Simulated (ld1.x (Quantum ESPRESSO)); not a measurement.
## An all-electron radial function and its pseudo partner (Cf (Z = 98))

Columns: radius, all-electron u(r) and pseudo u(r) of the 7s shell (level -4.58 eV) of californium in the configuration [Xe] 4f14 5d10 6s2 5f9 6p6 6d1 7s2 7p0; BLYP, scalar-relativistic, TM scheme, ld1.x (Quantum ESPRESSO) 7.5.

```json
{"r (bohr)": "0.165", "all-electron": "-0.0487", "pseudo": "0.0467"}
{"r (bohr)": "0.330", "all-electron": "0.0210", "pseudo": "0.0885"}
{"r (bohr)": "0.495", "all-electron": "0.1751", "pseudo": "0.1209"}
{"r (bohr)": "0.660", "all-electron": "0.0119", "pseudo": "0.1419"}
{"r (bohr)": "0.825", "all-electron": "-0.1847", "pseudo": "0.1522"}
{"r (bohr)": "0.990", "all-electron": "-0.2739", "pseudo": "0.1555"}
{"r (bohr)": "1.155", "all-electron": "-0.2542", "pseudo": "0.1574"}
{"r (bohr)": "1.320", "all-electron": "-0.1650", "pseudo": "0.1636"}
{"r (bohr)": "1.485", "all-electron": "-0.0433", "pseudo": "0.1794"}
{"r (bohr)": "1.650", "all-electron": "0.0852", "pseudo": "0.2099"}
{"r (bohr)": "1.815", "all-electron": "0.2057", "pseudo": "0.2586"}
{"r (bohr)": "1.980", "all-electron": "0.3106", "pseudo": "0.3247"}
{"r (bohr)": "2.145", "all-electron": "0.3974", "pseudo": "0.3988"}
{"r (bohr)": "2.310", "all-electron": "0.4659", "pseudo": "0.4659"}
{"r (bohr)": "2.475", "all-electron": "0.5173", "pseudo": "0.5173"}
{"r (bohr)": "2.640", "all-electron": "0.5535", "pseudo": "0.5535"}
{"r (bohr)": "2.805", "all-electron": "0.5768", "pseudo": "0.5768"}
{"r (bohr)": "2.970", "all-electron": "0.5892", "pseudo": "0.5892"}
{"r (bohr)": "3.135", "all-electron": "0.5925", "pseudo": "0.5925"}
{"r (bohr)": "3.300", "all-electron": "0.5884", "pseudo": "0.5884"}
{"r (bohr)": "3.465", "all-electron": "0.5785", "pseudo": "0.5785"}
{"r (bohr)": "3.630", "all-electron": "0.5640", "pseudo": "0.5640"}
{"r (bohr)": "3.795", "all-electron": "0.5459", "pseudo": "0.5459"}
{"r (bohr)": "3.960", "all-electron": "0.5253", "pseudo": "0.5253"}
{"r (bohr)": "4.125", "all-electron": "0.5028", "pseudo": "0.5028"}
{"r (bohr)": "4.290", "all-electron": "0.4791", "pseudo": "0.4791"}
```

(1) How many radial nodes do the two functions have?

(2) At about which radius was the pseudo-wave matched?

(3) Is the pseudo-wave norm-conserving?

## Answers

(1) The all-electron 7s function has n − l − 1 = 6 (the table is too coarse to show those close to the nucleus); the pseudo-wave has 0, since the states of the same l below it are removed with the core.

(2) 2.40 bohr, where the columns begin to agree (steps of 0.17 bohr).

(3) Yes: the TM scheme keeps the norm inside the radius equal to the all-electron one, which fixes the energy derivative of the logarithmic derivative at the level.

Run time: the calculation behind this took 3.6 s of wall time on one thread (processor not recorded).
